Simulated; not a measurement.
Correlation energies from several functionals, in hartree. Species: Ir4+ [Xe] 4f14 5d5; Mc [Rn] 5f14 6d10 7s2 7p3. Method: non-relativistic Kohn-Sham, r2SCAN, spin-polarised, spherical densities, point nucleus; meta-GGA in the generalised Kohn-Sham scheme; computed with a radial shooting solver on a logarithmic mesh with Libxc functionals. Every spin shell is full or empty, so the densities are truly spherical. Functionals are evaluated on that one density, not self-consistently.

| functional | Ir4+ | Mc |
|---|---|---|
| PW92 | -7.7169 | -12.517 |
| VWN5 | -7.7494 | -12.565 |
| PZ | -7.7164 | -12.534 |
| Chachiyo | -7.6289 | -12.395 |
| PBE | -4.5071 | -7.6202 |
| PBEsol | -5.0466 | -8.4614 |
| LYP | -3.9842 | -6.3898 |
| P86 | -5.0595 | -8.5179 |
| PW91 | -4.8440 | -8.1384 |
| AM05 | -7.2733 | -11.885 |
| revTPSS | -4.5382 | -7.6651 |
| SCAN | -4.5287 | -7.6641 |
| r2SCAN | -4.5433 | -7.6660 |
| B95 | -5.6047 | -9.5387 |
| Tao-Mo | -4.4041 | -7.4865 |

Of two timed runs behind this, the shorter took 0.37 s of wall time and the longer 0.5 s, on one thread (processor not recorded).
